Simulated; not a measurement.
The livermorium anion Lv- inside a hard spherical wall (all orbitals vanish at R), configuration held at [Rn] 5f14 6d10 7s2 7p5 and not refilled when levels cross. Calculated with a radial shooting solver on a logarithmic mesh with Libxc functionals: scalar-relativistic Kohn-Sham, r2SCAN, spin-unpolarised, spherical densities, finite nucleus; meta-GGA in the generalised Kohn-Sham scheme; Fermi nuclear charge, rms radius 6.12 fm (estimated from 0.836 A^(1/3) + 0.57 fm). Eigenvalues in eV, with the zero of energy where the potential of the charges vanishes at infinity; a dash marks a level that is unbound or too diffuse for the functional's potential to be trusted. A positive occupied level is held by the wall or, in an anion where self-interaction has pushed it up, behind a barrier. The pressure on the wall is -dE/dV.

R (bohr)  E (hartree)  kinetic (hartree)    e(6p)    e(6d)    e(7s)   e(7p)  e(7d, empty)  e(6f, empty)  pressure (GPa)
20        -51652.1187          70733.986  -90.029  -20.759  -15.818   0.313         2.971         3.449        < 0.0001
10        -51652.1148          70734.010  -89.727  -20.460  -15.533   0.551         6.515         9.237          0.0725
8         -51652.0983          70734.101  -89.029  -19.771  -14.894   1.106         8.491        12.390           0.657
7         -51652.0686          70734.247  -88.189  -18.949  -14.149   1.798        10.296        14.692            2.22
6         -51651.9890          70734.609  -86.639  -17.446  -12.820   3.167        13.412        17.960            8.33
4         -51650.9342          70739.160  -77.673   -9.091   -5.384  13.376        33.192        32.295             226
3.5       -51649.7631          70744.239  -71.792   -3.777   -0.074  21.610        47.476        40.614             661
3         -51646.9539          70756.216  -61.577    5.610   10.485  38.097        73.819        54.791            2270
2.5       -51639.2780          70787.307  -42.759   24.306   34.796  75.340        127.48        82.205            9440

Cost: 9 timed runs behind this took 0.15 to 0.17 s of wall time each (median 0.16 s), on one thread (processor not recorded).
